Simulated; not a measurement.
C₁₀H₂₈Si₁₁, a nanocrystal cut from wurtzite SiC (hydrogen-capped). Charge 0, multiplicity 3. Geometry PBE-D4/def2-SVP, that of the neutral singlet; atoms count from 1.

Cartesian coordinates in Å:
```
Si 1.396 -0.802 3.430
C 0.563 0.703 2.614
Si 2.933 1.375 -0.108
C 2.080 2.915 -0.832
Si 2.565 -1.607 0.662
C 1.515 -2.191 2.132
C 1.728 -0.099 -0.144
Si 0.127 0.340 0.807
Si 0.342 2.489 -1.453
C -0.711 1.855 -0.008
Si -0.226 -2.674 1.549
C -1.056 -1.162 0.742
Si -2.668 -0.765 1.673
Si -2.472 1.415 -0.558
C -3.465 0.797 0.933
Si 1.282 -0.454 -1.966
C 0.429 1.084 -2.729
C 0.092 -1.926 -2.023
Si -1.499 -1.517 -1.082
Si -1.320 0.674 -3.341
C -2.315 0.036 -1.856
H 2.778 -0.444 3.915
H 0.588 -1.280 4.609
H 1.239 1.583 2.658
H -0.362 0.972 3.167
H 3.382 1.635 1.308
H 4.157 1.022 -0.915
H 2.006 3.711 -0.061
H 2.685 3.329 -1.667
H 3.949 -1.235 1.138
H 2.729 -2.729 -0.335
H 2.000 -3.080 2.591
H -0.302 3.707 -2.072
H -0.775 2.661 0.758
H -1.048 -3.144 2.726
H -0.146 -3.828 0.578
H -2.376 -0.566 3.140
H -3.603 -1.941 1.553
H -3.146 2.621 -1.167
H -3.513 1.602 1.696
H -4.510 0.582 0.623
H 2.549 -0.749 -2.733
H 1.034 1.433 -3.595
H 0.575 -2.823 -1.580
H -0.149 -2.175 -3.079
H -2.474 -2.667 -1.135
H -1.974 1.907 -3.916
H -1.277 -0.357 -4.443
H -3.336 -0.235 -2.204
```

Single mean-field runs in def2-TZVP are fitted with def2-universal-jkfit. At PBE0-D4/def2-TZVP a singlet of charge 0 lies 5.97 eV below the triplet at the same geometry.

Estimate the Mulliken populations of the heavy atoms from the PBE0/def2-TZVP orbitals of the program.


| atom | charge (e) | spin (α − β) |
| --- | --- | --- |
| Si1 | 0.20 | -0.01 |
| C2 | -0.36 | -0.01 |
| Si3 | 0.03 | 0.11 |
| C4 | -0.36 | 0.03 |
| Si5 | 0.02 | 0.06 |
| C6 | -0.31 | 0.02 |
| C7 | 0.10 | 0.09 |
| Si8 | -0.46 | 0.57 |
| Si9 | 0.14 | -0.01 |
| C10 | 0.00 | -0.03 |
| Si11 | 0.02 | 0.06 |
| C12 | 0.10 | 0.09 |
| Si13 | 0.03 | 0.11 |
| Si14 | 0.14 | -0.01 |
| C15 | -0.36 | 0.03 |
| Si16 | 0.10 | 0.11 |
| C17 | -0.25 | 0.06 |
| C18 | -0.35 | 0.08 |
| Si19 | 0.10 | 0.11 |
| Si20 | 0.13 | 0.00 |
| C21 | -0.25 | 0.06 |
Mulliken values depend strongly on the basis.

Where does the spin sit?

Summed by element: Si 1.10, C 0.41, H 0.49, of 2 unpaired in all. Largest on single atoms: Si8 0.57, Si13 0.11, Si3 0.11.

And the Mayer bond orders between heavy atoms (over 0.3)?

Si1–C2 0.98 (1.90 Å); Si1–C6 0.96 (1.90 Å); C2–Si8 0.94 (1.89 Å); Si3–C4 0.97 (1.90 Å); Si3–C7 0.82 (1.90 Å); C4–Si9 0.95 (1.89 Å); Si5–C6 0.94 (1.90 Å); Si5–C7 0.91 (1.90 Å); C6–Si11 0.94 (1.90 Å); C7–Si8 0.82 (1.91 Å); C7–Si16 0.88 (1.91 Å); Si8–C10 0.87 (1.91 Å); Si8–C12 0.82 (1.91 Å); Si9–C10 0.89 (1.90 Å); Si9–C17 0.95 (1.90 Å); C10–Si14 0.89 (1.90 Å); Si11–C12 0.91 (1.90 Å); C12–Si13 0.82 (1.90 Å); C12–Si19 0.88 (1.91 Å); Si13–C15 0.97 (1.90 Å); Si14–C15 0.95 (1.89 Å); Si14–C21 0.95 (1.90 Å); Si16–C17 1.00 (1.92 Å); Si16–C18 0.92 (1.89 Å); C17–Si20 0.93 (1.90 Å); C18–Si19 0.92 (1.89 Å); Si19–C21 1.00 (1.92 Å); Si20–C21 0.93 (1.90 Å).
